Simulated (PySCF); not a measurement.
# Correlation energy of Lr⁸⁵⁺ (lawrencium, charge +85)

[Ar], closed-shell 1S. All numbers are calculated (PySCF 2.14, the spin-free X2C one-electron Hamiltonian (Gaussian nucleus), in an even-tempered Gaussian basis (16 s from 33 bohr⁻², ratio 2.5; 13 p from 43 bohr⁻², ratio 2.5; 4 d from 170 bohr⁻², ratio 2.7; 4 f from 250 bohr⁻², ratio 2.7)). Frozen: 1s2; 16 electrons correlated; the 18 highest virtual orbitals of each spin left out.

```csv
level,correlation energy (mhartree)
CCSD,-790.99
(T),-0.35
CCSD(T),-791.34
```

Diagnostics: T1 = 7.3e-05, D1 = 0.0002, largest double amplitude 0.008.

Cost of the coupled-cluster step: roughly 4 core-seconds, for 16 correlated electrons.

Iterations:

```
CC2 = 0
CCSD nocc = 8, nmo = 84
frozen orbitals [0, 85, 86, 87, 88, 89, 90, 91, 92, 93, 94, 95, 96, 97, 98, 99, 100, 101, 102]
max_cycle = 100
direct = 0
conv_tol = 1e-08
conv_tol_normt = 1e-06
diis_space = 8
diis_start_cycle = 0
Init t2, MP2 energy = -27917.0459191928  E_corr(MP2) -0.785777951308124
Init E_corr(CCSD) = -0.785777951308122
cycle = 1  E_corr(CCSD) = -0.79050337976026  dE = -0.00472542845  norm(t1,t2) = 0.0011931
cycle = 2  E_corr(CCSD) = -0.790961648715107  dE = -0.000458268955  norm(t1,t2) = 9.76312e-05
cycle = 3  E_corr(CCSD) = -0.790992542977227  dE = -3.08942621e-05  norm(t1,t2) = 8.30827e-06
cycle = 4  E_corr(CCSD) = -0.790992341256975  dE = 2.01720253e-07  norm(t1,t2) = 1.02685e-07
cycle = 5  E_corr(CCSD) = -0.790992335975636  dE = 5.28133859e-09  norm(t1,t2) = 1.52507e-09
CCSD converged
E(CCSD) = -27917.05113357747  E_corr = -0.7909923359756361
CCSD(T) correction = -0.000346047964529542
```

At this charge the one-electron X2C treatment keeps the bare 1/r₁₂, with no two-electron picture change or Breit term. The effect here is smaller than on the frozen 1s shell; and a scalar Hamiltonian misses the large spin-orbit splitting of the p shells, which matters for ns² → np² pairs.
